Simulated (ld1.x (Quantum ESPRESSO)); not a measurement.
Configuration tests for plutonium (PAW)

plutonium (Pu), PAW, made with ld1.x (Quantum ESPRESSO) 7.5 (PBE, scalar-relativistic). Core [Xe] 4f14 5d10, reference 5f6 6s2 6p6 6d0 7s0 7p0 (charge +2). Waves: 6s (bound): rcut 2.10, rcutus 2.35 bohr; 7s (bound, empty): rcut 2.10, rcutus 2.35 bohr; 6p (bound): rcut 2.65, rcutus 3.10 bohr; 7p (bound, empty): rcut 2.65, rcutus 3.10 bohr; 6d (bound, empty): rcut 2.90, rcutus 3.85 bohr; 6d channel at 3.95 Ry: rcut 2.90, rcutus 3.85 bohr; 5f (bound): rcut 1.50, rcutus 1.90 bohr; 5f channel at -0.55 Ry: rcut 1.50, rcutus 1.90 bohr. Local part: all-electron potential smoothed inside 1.45 bohr (lloc = -1). Core correction: a·sin(br)/r model core, default radius (ld1.x builds one for every PAW set, though the input has nlcc=.false.). Augmentation charge: PSQ, radius 1.70 bohr.

Energies are relative to the spin-unpolarised reference configuration 5f6 6s2 6p6 6d0 7s0 7p0; without spin polarisation the order of configurations can differ from experiment. Not all tests gave a result: test run stopped at test 5 of 7 (negative rho).

Its overlap operator is not positive definite in a basis up to 400 Ry (lowest eigenvalue p -0.44), so the file is unfit for use: the generalised eigenproblem breaks down once the basis is large enough, and its test numbers describe a broken file.

```
  valence configuration  charge  ΔE all-electron (eV)  error AE − PS (meV)
5f6 6s2 6p6 6d0 7s2 7p0       0               -18.047                 +4.1
5f6 6s2 6p6 6d0 7s1 7p0      +1               -11.720                 +5.0
5f5 6s2 6p6 6d0 7s0 7p0      +3                21.663                 -901
5f7 6s2 6p6 6d0 7s0 7p0      +1                -9.635                 -392
```

These tests converged, but a pseudo level misses the all-electron one widely, so the file describes the atom poorly there or has found another state: 5f5 6s2 6p6 6d0 7s0 7p0: 5f by 2.1 eV (a node warning on the way).

Note: ghost state, extra bound levels that the all-electron valence spectrum of the same l lacks: s at -129.8 eV (p not tested). A true bound ghost makes a file unfit for plane-wave use.

Cost: the calculation behind this took 3.8 s on one thread (processor not recorded).
